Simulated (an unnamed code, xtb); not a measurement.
Two structures of CH5GeK

Structure I: `[CH3][GeH2][K]`, a singlet. Structure II: a singlet given by its coordinates. Both are isolated molecules in the gas phase, relaxed with B3LYP-D3(BJ)/def2-SVP.

I (Å):

```xyz
8

C    -0.1303    1.6269   -1.3788
Ge    0.6908   -0.2126   -1.2242
K     1.1917   -1.4637    1.6600
H     0.5028    2.3712   -0.8694
H    -1.1239    1.6421   -0.9026
H    -0.2445    1.9297   -2.4314
H    -0.2311   -1.0567   -2.1898
H     1.9665   -0.0721   -2.1450
```

II (Å):

| atom | x (Å) | y (Å) | z (Å) |
| --- | --- | --- | --- |
| C | 0.2472 | 0.8015 | -0.9663 |
| Ge | 0.8098 | 0.5301 | 1.0373 |
| K | -1.2538 | -1.7362 | 0.1184 |
| H | -0.4641 | 0.1345 | -1.5000 |
| H | 1.1718 | 0.7907 | -1.5673 |
| H | 1.0616 | -1.1046 | 0.8831 |
| H | -0.7383 | 0.2556 | 1.5730 |
| H | -0.1783 | 1.8155 | -1.0495 |

Close contacts (Å): C1–Ge2 2.10, C1–K3 3.14, Ge2–K3 3.20, C1–H4 1.11, C1–H5 1.10, C1–H8 1.10, Ge2–H6 1.66, Ge2–H7 1.66, K3–H4 2.60, K3–H6 2.52, K3–H7 2.52.

Question: Estimate which is lower in electronic energy at CCSD(T)/def2-TZVP, and by roughly how much.

Answer: The CCSD(T)/def2-TZVP calculation puts structure I lower, by 1.26 kcal/mol.

The same difference at several levels:

```json
{"level": "B3LYP-D3(BJ)/def2-SVP", "geometry": "B3LYP-D3(BJ)/def2-SVP", "E(II) − E(I) (kcal/mol)": "−1.78", "departure from the last row (kcal/mol)": "−3.05", "job, with rough time for the two": "optimisation, 51 s"}
{"level": "HF/def2-TZVP", "geometry": "B3LYP-D3(BJ)/def2-SVP", "E(II) − E(I) (kcal/mol)": "+2.52", "departure from the last row (kcal/mol)": "+1.26", "job, with rough time for the two": "part of the CCSD(T) run"}
{"level": "MP2/def2-TZVP", "geometry": "B3LYP-D3(BJ)/def2-SVP", "E(II) − E(I) (kcal/mol)": "+2.04", "departure from the last row (kcal/mol)": "+0.78", "job, with rough time for the two": "part of the CCSD(T) run"}
{"level": "CCSD(T)/def2-TZVP", "geometry": "B3LYP-D3(BJ)/def2-SVP", "E(II) − E(I) (kcal/mol)": "+1.26", "departure from the last row (kcal/mol)": "", "job, with rough time for the two": "single point, 47 s"}
```

B3LYP-D3(BJ)/def2-SVP puts the two in the other order. The largest departure from CCSD(T)/def2-TZVP is that of B3LYP-D3(BJ)/def2-SVP, 3.05 kcal/mol. Levels run at GFN2-xTB geometries aren't shown.

With harmonic frequencies from B3LYP-D3(BJ)/def2-SVP (ideal gas, rigid rotor, one conformer each, 298.15 K, 1 atm): the zero-point term adds −0.59 kcal/mol; ΔH is +0.39 and ΔG +1.33 kcal/mol.

The correlated steps freeze 15 core orbitals; the filled d shell of Ge is correlated; the last core shell of K is correlated, in a basis made for valence electrons. Programs: unnamed code; the last row on 2 threads of Intel(R) Xeon(R) Processor @ 2.70GHz on a shared host.
